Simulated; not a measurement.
The multiplicity was assumed; other spin states weren't computed.

Cartesian coordinates (Å):
```xyz
13

C      0.0001    -0.0002     0.0000
Al    -1.2109     1.9471     1.0961
Al     0.7970     2.3312    -0.6249
Al    -0.7970    -2.3307     0.6246
Al     1.5394    -1.3661     1.4916
Al    -1.5391     1.3658    -1.4914
Al     1.2834     1.2782     1.7828
Al    -0.7521    -0.3377     2.4036
Al     1.2111    -1.9472    -1.0960
Al    -1.2832    -1.2780    -1.7826
Al     0.7524     0.3376    -2.4040
Al     2.4963     0.2834    -0.3802
Al    -2.4971    -0.2833     0.3804
```
Charge 0, multiplicity 1.

### Question
Give the vertical ionisation energy (Delta-SCF), HOMO–LUMO gap, HOMO, vertical electron affinity (Delta-SCF) and charge on the central atom (Mulliken) at the level PBE0-D3(BJ)/def2-SVPD // B3LYP-D3(BJ)/def2-SVP run with an electronic-structure code.

### Answer

```
Quantity                                   Value
--------------------------------------  --------
vertical ionisation energy (Delta-SCF)   6.67 eV
HOMO–LUMO gap                            3.08 eV
HOMO                                    -5.49 eV
vertical electron affinity (Delta-SCF)   1.40 eV
charge on the central atom (Mulliken)    -1.94 e
```
